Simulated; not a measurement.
A set of 12 reactions (ligand exchange), with CCSD(T)/CBS values in kJ/mol:

```csv
reaction,ΔE
`C/[C]([GeH3])=[N]\[Ga]([CH3])[CH3]` + H₂Te → `[CH3][Ga]([CH3])[TeH]` + `C[C](=N)[GeH3]`,-94.6
`OBCl` + HBr → `ClBBr` + H₂O,60.4
`NC#C[SiH2][SiH3]` + HBr → `[SiH3][SiH2]Br` + `C#CN`,-47.9
`N#C[SiH2][GaH2]` + H₂Se → `[GaH2][SeH]` + `N#C[SiH3]`,-101.7
`[SiH3]/C=C/C[SiH3]` + `B/C=C/O` → `B/C=C/O[SiH3]` + `C=CC[SiH3]`,-68.3
`C=CN(C)[SiH3]` + PH₃ → `[SiH3]P` + `C=CNC`,36.7
`F[SiH2][GeH3]` + `NC1=C[SiH2]1` → `[GeH3][NH]C1=C[SiH2]1` + `F[SiH3]`,-2.8
`[OH][InH2]` + `C[NH][GeH3]` → `C[N]([GeH3])[InH2]` + H₂O,0.7
`C=CN[CH2][GaH2]` + H–F → `[F][GaH2]` + `C=CNC`,-69.3
`CNC[SiH2]Cl` + `CO[SiH2]S` → `CO[SiH2]S[SiH2]Cl` + `CNC`,-82.3
`OCOC[SiH3]` + `CCCO` → `CCCO[SiH3]` + `COCO`,-110.2
`[F][GeH2][SiH3]` + `O[SiH3]` → `[SiH3]O[SiH3]` + `[F][GeH3]`,-90.2
```

Program: an electronic-structure code. Geometries: PBE0-D4/def2-TZVP. ΔE: electronic, gas phase. CCSD(T)/CBS is the MP2 limit (def2-TZVPP, def2-QZVPP) plus CCSD(T) − MP2 in def2-TZVPP, frozen cores. This one scheme is used for every species. Double bonds are as drawn, so ΔE can hold a change between cis and trans. Functionals use def2-TZVPP. B3LYP here is the variant with VWN-RPA as its local correlation; programs differ in this. Elements past krypton have def2 core potentials. For Br, Ga, Ge, In, Se, Te outer-core shells are correlated without core-valence functions, which leaves a few kJ/mol of doubt a bond. Scalar relativity is left out up to krypton. Each species was taken in one conformer, which may not be the lowest.

Question: Give the mean, mean absolute and largest difference (level minus CCSD(T)/CBS, kJ/mol) for: r2SCAN-D4, PBE0-D4, ωB97X-V, B2PLYP, PBE, r2SCAN, PBE0, B3LYP, HF/def2-TZVPP, SCS-MP2/def2-TZVPP, CCSD/def2-TZVPP, MP2/def2-QZVPP, HF/CBS(def2), MP2/CBS(def2). (An estimate is asked.)

Answer: the program gave:
| level | mean | mean absolute | largest |
| --- | --- | --- | --- |
| r2SCAN-D4 | 3.5 | 6.5 | 13.4 |
| PBE0-D4 | 4.9 | 7.8 | 15.4 |
| ωB97X-V | 1.8 | 5.5 | -18.3 |
| B2PLYP | -0.2 | 6.5 | -24.8 |
| PBE | 7.5 | 12.9 | 24.6 |
| r2SCAN | 3.2 | 6.7 | 15.2 |
| PBE0 | 4.6 | 9.7 | 18.3 |
| B3LYP | 1.3 | 10.1 | -38.0 |
| HF/def2-TZVPP | -9.4 | 17.8 | -67.6 |
| SCS-MP2/def2-TZVPP | -2.8 | 6.9 | -14.8 |
| CCSD/def2-TZVPP | 0.2 | 4.8 | -13.3 |
| MP2/def2-QZVPP | -2.7 | 4.6 | -9.0 |
| HF/CBS(def2) | -10.1 | 18.8 | -72.3 |
| MP2/CBS(def2) | -3.1 | 5.1 | -7.9 |

The largest T1 diagnostic in the set is 0.017, for `[OH][InH2]` (customary mark 0.02).

CCSD(T)/CBS is a level of theory with its own doubt, and the functionals carry their triple-zeta basis error, so these figures describe this set and don't rank the functionals.

Wall-clock times of runs on species here (2 to 19 atoms): PBE0-D4/def2-TZVPP single point (45 runs), 0.15 to 6 s each on 2 to 4 threads, plus one NVIDIA H100 GPU for 4 of the runs; wB97X-V/def2-TZVPP single point (45 runs), 0.4 to 13 s each on 2 to 4 threads, plus one NVIDIA H100 GPU for 4 of the runs; PBE0-D4/def2-TZVP relaxation (45 runs), 0.76 s to 2.7 min each on 2 to 4 threads, plus one NVIDIA H100 GPU for 5 of the runs; PBE0-D4/def2-TZVP vibrational analysis (34 runs), 0.8 s to 4 min each on 2 to 4 threads, plus one NVIDIA H100 GPU for 2 of the runs. They ran on various AMD EPYC, Arm Neoverse and Intel Xeon processors (where recorded). Some hosts and some GPUs were shared, so the times are rough. The program was a development build.
